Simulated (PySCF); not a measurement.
C4H6F2. Atoms are numbered in the order given.

```xyz
12

C     -2.6983     0.4721    -0.2404
C     -1.2262     0.5471     0.0154
C     -0.3099    -0.2675    -0.5146
C      1.1570    -0.1657    -0.2362
F      1.4244     0.7784     0.7063
F      1.6277    -1.3623     0.2268
H     -3.2511     0.3177     0.7023
H     -2.9565    -0.3452    -0.9303
H     -3.0719     1.4189    -0.6675
H     -0.8806     1.3346     0.6945
H     -0.5901    -1.0727    -1.2029
H      1.7456     0.0864    -1.1387
```

Geometry: B3LYP-D3(BJ)/def2-SVP. The values are those of a single conformer.

Computed with PBE0/def2-TZVP in PySCF.

ESP charges are fitted to the potential on shells at 1.4 to 2.0 van der Waals radii. Atomic charges (e):

```json
[
 {"atom": "C1", "meta-Löwdin": "-0.34", "Löwdin": "-0.30", "ESP fit": "-0.57", "Mulliken": "-0.34", "IAO": "-0.43"},
 {"atom": "C2", "meta-Löwdin": "-0.08", "Löwdin": "-0.17", "ESP fit": "0.17", "Mulliken": "-0.10", "IAO": "-0.11"},
 {"atom": "C3", "meta-Löwdin": "-0.18", "Löwdin": "-0.18", "ESP fit": "-0.40", "Mulliken": "-0.21", "IAO": "-0.21"},
 {"atom": "C4", "meta-Löwdin": "0.46", "Löwdin": "-0.45", "ESP fit": "0.29", "Mulliken": "0.31", "IAO": "0.45"},
 {"atom": "F5", "meta-Löwdin": "-0.30", "Löwdin": "0.15", "ESP fit": "-0.20", "Mulliken": "-0.20", "IAO": "-0.31"},
 {"atom": "F6", "meta-Löwdin": "-0.30", "Löwdin": "0.13", "ESP fit": "-0.19", "Mulliken": "-0.19", "IAO": "-0.32"},
 {"atom": "H7", "meta-Löwdin": "0.13", "Löwdin": "0.13", "ESP fit": "0.17", "Mulliken": "0.14", "IAO": "0.16"},
 {"atom": "H8", "meta-Löwdin": "0.12", "Löwdin": "0.13", "ESP fit": "0.17", "Mulliken": "0.13", "IAO": "0.15"},
 {"atom": "H9", "meta-Löwdin": "0.13", "Löwdin": "0.13", "ESP fit": "0.16", "Mulliken": "0.13", "IAO": "0.16"},
 {"atom": "H10", "meta-Löwdin": "0.13", "Löwdin": "0.15", "ESP fit": "0.10", "Mulliken": "0.14", "IAO": "0.16"},
 {"atom": "H11", "meta-Löwdin": "0.12", "Löwdin": "0.15", "ESP fit": "0.20", "Mulliken": "0.13", "IAO": "0.15"},
 {"atom": "H12", "meta-Löwdin": "0.11", "Löwdin": "0.13", "ESP fit": "0.09", "Mulliken": "0.08", "IAO": "0.14"}
]
```

Computed Mayer and Wiberg (Löwdin basis) orders of the bonds:
```tsv
bond	Mayer	Wiberg
C1–C2	0.99	1.32
C2–C3	1.93	2.02
C3–C4	1.03	1.22
C4–F5	1.08	1.70
C4–F6	1.07	1.70
C1–H7	0.95	0.89
C1–H8	0.97	0.90
C1–H9	0.96	0.89
C2–H10	0.94	0.82
C3–H11	0.93	0.82
C4–H12	0.97	0.86
```
